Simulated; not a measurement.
Reaction (formal exchange of groups at a B–C bond): `OBC(F)Cl` + `FCS` → `OBS` + `FCC(F)Cl`

Computed with an electronic-structure code on PBE0-D4/def2-TZVP structures; ΔE is electronic, products minus reactants. CCSD(T)/CBS adds triple-zeta CCSD(T) − MP2 to the extrapolated MP2 energy (def2 sets, frozen cores). DFT in def2-TZVPP. B3LYP here is the variant with VWN-RPA as its local correlation; programs differ in this. One conformer a species, not always the lowest.

`OBC(F)Cl`:

Cartesian coordinates in Å:
```
O -1.326 -1.095 -0.136
B -0.180 -0.711 0.442
C 0.624 0.519 -0.162
F 0.107 0.910 -1.375
Cl 0.402 1.841 1.018
H -1.542 -0.571 -0.917
H 0.213 -1.285 1.411
H 1.701 0.392 -0.282
```

`FCS`:

```xyz
6

F    -1.368    0.501    0.462
C    -0.013    0.399    0.256
S     0.404   -0.501   -1.233
H     0.429   -0.077    1.132
H     0.395    1.404    0.130
H     0.154   -1.727   -0.747
```

`OBS`:

```xyz
6

O    -0.675    1.053   -0.817
B     0.110    0.043   -0.382
S     0.010   -0.564    1.323
H    -1.278    1.416   -0.162
H     0.877   -0.443   -1.155
H     0.955   -1.506    1.193
```

`FCC(F)Cl`:

```xyz
8

F    -0.519    1.697    0.393
C    -0.211    0.633   -0.419
C     0.145   -0.552    0.441
F     1.285   -0.307    1.132
Cl    0.380   -1.961   -0.612
H    -1.078    0.393   -1.038
H     0.641    0.898   -1.050
H    -0.644   -0.801    1.153
```

CCSD(T)/CBS gives -21.5 kcal/mol.

**Question.** Another level gave -20.1 kcal/mol. Which?
A. LC-ωPBE/def2-TZVPP
B. BLYP/def2-TZVPP
C. B3LYP-D4/def2-TZVPP
D. MP2/def2-TZVPP

**Answer.** C. B3LYP-D4 -20.1, MP2/def2-TZVPP -22.7, LC-ωPBE -21.5, BLYP -19.1 kcal/mol.

Largest T1 diagnostic among the species: 0.013.

At CCSD(T), def2-SVP lies −3.1 kcal/mol from the extrapolated value and def2-TZVPP −0.5 kcal/mol. Leaving LDA and LC-ωPBE aside and taking each functional with its dispersion term where it has one, the values, not all of them listed here, spread over 3.8 kcal/mol, from B97M-V to BLYP-D4. LDA lies −1.0 kcal/mol from PBE without D4. From BLYP to BHLYP (50 % exact exchange), in def2-TZVPP and without D4, ΔE moves by −2.5 kcal/mol.

CCSD(T)/CBS has its own doubt, a few kJ/mol and more with outer-core shells, so smaller differences from it don't rank the levels.

Wall-clock times of runs on species here (6 to 8 atoms): BLYP-D4/def2-TZVPP single point (4 runs), 0.75 to 2.7 s each; PBE0-D4/def2-TZVPP single point (4 runs), 0.85 to 3.6 s each; CCSD(T)/def2-SVP single point (4 runs), 0.5 to 5 s each; B97M-V/def2-TZVPP single point (4 runs), 2.1 to 13 s each; PBE0-D4/def2-TZVP relaxation (4 runs), 6 to 39 s each; PBE0-D4/def2-TZVP vibrational analysis (4 runs), 20 s to 2.3 min each. They ran on 2 threads of Arm Neoverse V1 (where recorded). Some hosts were shared with other jobs. The program was a development build.
